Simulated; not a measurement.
Species: Cm34+. Configuration: [Kr] 4d10 4f14 5s2.

Method: Dirac Kohn-Sham, PBE, spin-unpolarised, spherical densities, point nucleus; computed with a radial shooting solver on a logarithmic mesh with Libxc functionals.

Energy parts (eV):
part                       energy
total                  -838710.85
kinetic                1059400.08
electron-nucleus      -2125900.72
Hartree                 240766.99
exchange-correlation    -12977.19

Orbitals (lengths in bohr, moments of r in powers of bohr):
| orbital | occ. | eigenvalue (eV) | <1/r> | <r^4> |
|---|---|---|---|---|
| 1s1/2 | 2 | -129727.2 | 133.4 | 1.549e-07 |
| 2s1/2 | 2 | -25489.13 | 34.03 | 0.00002053 |
| 2p1/2 | 2 | -24642.23 | 33.87 | 0.00001161 |
| 2p3/2 | 4 | -19893.02 | 23.95 | 0.00002362 |
| 3s1/2 | 2 | -7288.815 | 12.32 | 0.0007254 |
| 3p1/2 | 2 | -6906.382 | 12.20 | 0.0006105 |
| 3p3/2 | 4 | -5795.494 | 9.570 | 0.001022 |
| 3d3/2 | 4 | -5205.900 | 9.475 | 0.0006368 |
| 3d5/2 | 6 | -4985.776 | 8.970 | 0.0007357 |
| 4s1/2 | 2 | -2635.222 | 5.332 | 0.01389 |
| 4p1/2 | 2 | -2460.567 | 5.217 | 0.01390 |
| 4p3/2 | 4 | -2157.472 | 4.323 | 0.02158 |
| 4d3/2 | 4 | -1884.094 | 4.160 | 0.02136 |
| 4d5/2 | 6 | -1828.177 | 3.986 | 0.02395 |
| 4f5/2 | 6 | -1469.656 | 3.761 | 0.02123 |
| 4f7/2 | 8 | -1454.028 | 3.696 | 0.02234 |
| 5s1/2 | 2 | -1280.597 | 2.641 | 0.1691 |

The highest occupied level is 5s1/2 at -1280.6 eV. Summed over all electrons, <r^2> = 4.835 bohr^2, which gives a Langevin (diamagnetic) susceptibility term of -3.83 x 10^-6 cm^3/mol. For comparison, the ionisation energy in NIST's Atomic Spectra Database is 1300 eV (theoretical). In exact Kohn-Sham theory the highest level is minus the ionisation energy, but local and semilocal functionals leave it too shallow, through self-interaction and a potential that decays too fast; potentials with the right tail come closer.

Run time: the calculation behind this needed 0.17 s of wall time on one thread (processor not recorded).
